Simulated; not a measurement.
**Ligand exchange: Si(CH3)2F2 + YF3 → Si(CH3)F3 + Y(CH3)F2**

Species: Si(CH3)2F2 (difluorodimethylsilane), singlet; YF3 `[F][Y]([F])[F]`, singlet; Si(CH3)F3 (methyltrifluorosilane), singlet; Y(CH3)F2, singlet. The partners trade CH3 for F: Si–CH3 and Y–F bonds give way to Si–F and Y–CH3.

Shapes, held fixed at every level: PBE0-D4/def2-TZVP. Programs: an electronic-structure code. Electronic energies: no zero-point or thermal term.

| level | kind | ΔE (kJ/mol) | less CCSD(T)/def2-TZVPP |
| --- | --- | --- | --- |
| HF/def2-SVP | Hartree–Fock | +128.9 | +34.7 |
| HF/def2-TZVPP | Hartree–Fock | +92.9 | -1.3 |
| PBE0-D4/def2-TZVPP | global hybrid | +106.8 | +12.6 |
| wB97X-V/def2-TZVPP | range-separated hybrid | +110.2 | +16.0 |
| MP2/def2-SVP | perturbation theory | +136.6 | +42.4 |
| CCSD/def2-SVP | coupled cluster or CI | +134.2 | +40.0 |
| CCSD(T)/def2-TZVPP | coupled cluster or CI | +94.2 | 0.0 |

The highest level, CCSD(T)/def2-TZVPP, gives ΔE = +94.2 kJ/mol; the levels span +92.9 to +136.6. The column of differences is taken from that level and isn't an error. No measured value is set beside it here. For atoms past krypton def2 sets carry core potentials with scalar relativity. Outer-core shells of Y are correlated, in sets that cover them unevenly.

Cost: 19 timed runs behind this (inputs of 4 to 11 atoms) took 1.4 s to 2.7 min of wall time each (median 4.8 s), on 2 to 4 threads of Arm Neoverse V2 (where recorded). Among them: PBE0-D4/def2-TZVPP single point (4 runs), 1.4 to 2.6 s each; PBE0-D4/def2-TZVP vibrational analysis (3 runs), 29 s to 2 min each. Each time covers all that its run computed. Some hosts were shared, and the program was a development build.
